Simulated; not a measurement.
The multiplicity was assumed; other spin states weren't computed. def2 core potentials replace the inner electrons of Mo.

Species: Mo2(HCO2)4 (charge 0, multiplicity 1).

Q: Give a relaxed geometry from r2SCAN-D4/def2-SVP.

A: the end point of this relaxation.
Cartesian coordinates (Å) in one orientation:
```xyz
18

Mo     0.000    -0.002     1.040
Mo    -0.001     0.002    -1.040
O      2.085    -0.004     1.112
O      2.084     0.000    -1.115
C      2.695    -0.003    -0.001
H      3.799    -0.003    -0.002
O      0.003     2.083     1.117
O      0.001     2.087    -1.110
C      0.003     2.695     0.004
H      0.004     3.799     0.006
O     -2.085     0.000     1.115
O     -2.086     0.004    -1.112
C     -2.695     0.003     0.001
H     -3.800     0.005     0.002
O     -0.001    -2.087     1.110
O     -0.003    -2.083    -1.117
C     -0.002    -2.695    -0.004
H     -0.003    -3.800    -0.006
```
